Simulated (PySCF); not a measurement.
# Spin states of AsAt

Unrestricted PBE0; As cc-pVDZ-PP with ECP10, At cc-pVDZ-PP with ECP60; scalar-relativistic core potentials (PySCF 2.14). Outer shells of the fragments: As 3d10 4s2 4p3; At 5d10 6s2 6p5.

Followed along the bond (rough minima from three points):

```
2Ms+1    unpaired  ⟨S²⟩ at the start  R at minimum (Å)  Te (eV)
    3        π ↑↑               2.01              2.61     0.00
    1        π ↑↓               1.01              2.60     0.33
    1        none               0.00              2.58     1.26
    5  σ ↑, π ↑↑↑               6.00  none in the scan   ≤ 3.09
```

Solutions found at the starting distance of 2.600 Å, counted from the lowest of them; the search is not exhaustive and high or unbound solutions are not listed, so other states can lie among these:

```
2Ms+1    unpaired   term  E (eV)  ⟨S²⟩  ⟨Lz²⟩  μ (D)
    3        π ↑↑    ³Σ⁻    0.00  2.01   0.00  -0.41
    1        π ↑↓  mixed    0.33  1.01   2.01  -0.23
    1        none  mixed    1.26  0.00   2.00   0.27
    3    σ ↑, π ↑     ³Π    2.64  2.05   1.01  -0.90
    1    σ ↓, π ↑  mixed    2.90  1.02   1.01  -0.85
    5  σ ↑, π ↑↑↑     ⁵Π    3.98  6.00   1.00   2.33
    3    σ ↑, π ↑     ³Π    4.08  2.01   1.00   2.22
    5  σ ↑↑, π ↑↑    ⁵Σ⁻    4.25  6.00   0.00   0.16
    1    σ ↓, π ↑  mixed    4.31  1.01   1.00   2.28
    3  σ ↑, π ↑↑↓  mixed    4.61  3.01   3.02   2.45
    1  σ ↓↓, π ↑↑  mixed    5.20  2.01   0.00   0.46
    5  σ ↑↑, π ↑↑  mixed    8.61  6.00   2.01   6.55
```

A term symbol is given only where ⟨S²⟩ and ⟨Lz²⟩ are close to those of a pure state; real π, δ and φ orbitals otherwise mix terms. A positive dipole means As(−)At(+).

Spin–orbit coupling is left out, which matters for elements this heavy, above all for dissociation energies. Counting both spins, an empty level lies below a filled one in some of these solutions, because spin and occupation are held.

Run time: the PySCF run behind this (2 atoms in its input) took 25 s (wall time) on one thread of Intel Xeon Platinum 8259CL (Skylake/Cascade Lake). The host was shared with other jobs.
